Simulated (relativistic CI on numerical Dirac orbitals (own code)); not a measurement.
## Es20+: sensitivity of the levels to the model

Base calculation: Dirac-Coulomb-Breit CI, separate exchange-only KLI orbitals for each configuration, a model potential for QED, unscaled Slater integrals.

CI space (outside the closed core [Kr] 4d10 4f14 5s2): 5p6 5d10 6s, 5p6 5d10 5f, 5p6 5d10 6p, 5p6 5d10 6d, 5p6 5d9 6s 5f, 5p6 5d10 6f, 5p6 5d9 6s2, 5p6 5d10 6g, 5p6 5d10 5g, 5p6 5d10 7s, 5p6 5d9 6s 5g, 5p6 5d9 6s 6p, 5p5 5d10 6s 5f, 5p6 5d10 7p, 5p6 5d10 7d, 5p6 5d9 6s 6d, 5p6 5d10 8s, 5p6 5d10 8p, 5p5 5d10 6s 5g. Double excitations out of closed p, d and f shells are left out; levels of such configurations are missing from the list, as are those of other unlisted configurations, and high levels can miss mixing partners.

Variants: (1) valence Slater integrals scaled by 0.9; (2) Breit term removed; (3) configuration mixing switched off. Shifts of the energy above 5p6 5d10 6s 2S_1/2, in cm⁻¹, for the lowest level and the first level of each name with at least 55 % of one term (blank where a level changes its place among those of its configuration and J or its character, or is not in the variant):

```csv
Level,Base,Δ(1),Δ(2),Δ(3)
5p6 5d10 6s 2S_1/2,0,0,0,0
5p6 5d10 5f 2F°_5/2,140515,+71,+3216,-54
5p6 5d10 5f 2F°_7/2,164382,+67,+4076,-73
5p6 5d10 6p 2P°_1/2,258736,+1325,-1717,+7603
5p6 5d10 6p 2P°_3/2,515449,+1223,+883,+7014
5p6 5d10 6d 2D_3/2,918127,+178,+1698,+560
5p6 5d10 6d 2D_5/2,961712,+263,+2305,+1001
5p6 5d9 6s2 2D_5/2,1023557,+12,-1143,-562
5p6 5d9 6s 5f 4P°_1/2,1091601,+5656,+1707,-426
5p6 5d9 6s 5f 4P°_3/2,1104108,+4852,+1943,-343
5p6 5d9 6s 5f 2P°_1/2,1117245,+3170,+1833,-523
5p6 5d9 6s 5f 4H°_11/2,1127249,+2367,+2098,+1059
5p6 5d9 6s 5f 4H°_13/2,1137148,+3484,+2900,+1403
5p6 5d9 6s2 2D_3/2,1147759,+33,+917,+19
5p6 5d9 6s 5f 2H°_11/2,1155336,+1505,+2810,+1362
5p6 5d9 6s 5f 4G°_11/2,1172596,-161,+2773,+46
5p6 5d9 6s 5f 2G°_9/2,1186638,-1524,+2742,+76
5p6 5d9 6s 5f 4D°_1/2,1200097,+1045,+3060,-510
5p6 5d10 5g 2G_9/2,1234895,+107,+4193,+410
5p6 5d10 5g 2G_7/2,1235172,+90,+3992,+378
5p6 5d9 6s 5f 4H°_7/2,1245594,+2340,+4013,+652
5p6 5d9 6s 5f 4G°_5/2,1281925,-1007,+3864,-489
```

At this charge transitions that keep the count of f electrons are usually good to a few per cent. Levels that differ in their count of f electrons can be misplaced by several ten thousand cm⁻¹, since the correlation energy of f electrons is missing or only estimated; rates across such gaps can be off by orders of magnitude.

Ionisation energy from one configuration of each of the two ions, the ground ones as tabulated or assumed: base 421.224 eV; Breit term removed 421.591 eV. The NIST ASD value (theoretical) is 421 ± 4 eV.

LS names give the leading component of a level, which can be under half, so a name can repeat, a term be missing and a line seem to break the LS rules.

Timing: 4 timed runs behind this needed 1.4 to 1.7 s of wall time each, on one thread of Arm Neoverse V2. The hosts were shared with other jobs, which can slow a run.
